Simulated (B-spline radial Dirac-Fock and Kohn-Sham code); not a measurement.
**Subshell cross sections of Th²⁺, photon energy 65.3 eV**

System: the Th²⁺ ion, configuration 1s2 2s2 2p6 3s2 3p6 3d10 4s2 4p6 4d10 4f14 5s2 5p6 5d10 5f1 6s2 6p6 6d1.

Model: independent-particle photoionisation in a Dirac-Hartree-Slater potential with a Latter tail, all multipoles, thresholds from Dirac-Fock ΔSCF. Program: a radial B-spline solver. The asymmetry parameter β is from the dipole term alone. Kinetic energies are from the vacuum level. Open shells are spread statistically over j, without multiplet splitting.

The last column is dσ/dΩ = σ/(4π) · [1 − (β/2) P₂(cos θ)] at θ = 0° from the beam of unpolarised light.

| subshell | electrons | binding (eV) | kinetic (eV) | σ (kb) | β | dσ/dΩ (kb/sr) |
| --- | --- | --- | --- | --- | --- | --- |
| O6 (5f5/2) | 0.43 | 17.29 | 48.01 | 696 | 0.47 | 42.4 |
| O7 (5f7/2) | 0.57 | 16.82 | 48.48 | 887 | 0.48 | 53.7 |
| P1 (6s) | 2 | 63.85 | 1.45 | 131 | -0.83 | 14.7 |
| P2 (6p1/2) | 2 | 44.24 | 21.06 | 820 | 1.84 | 5.24 |
| P3 (6p3/2) | 4 | 36.35 | 28.95 | 646 | 1.18 | 21.2 |
| P4 (6d3/2) | 0.4 | 16.82 | 48.48 | 71.5 | 1.49 | 1.44 |
| P5 (6d5/2) | 0.6 | 16.47 | 48.83 | 89.7 | 1.76 | 0.849 |

Branching ratios of the spin-orbit partners (statistical value in brackets): 5f 1.27 (1.33), 6p 0.79 (2.00), 6d 1.25 (1.50).

At such low photon energies correlation between channels can change these cross sections by tens of per cent.

Run: 9.1 s of CPU time on 1 thread of Neoverse-N1 (shared host), peak memory 0.47 GiB.

Values without a named source are computed, but for edge energies of neutral atoms, which are taken from tables.
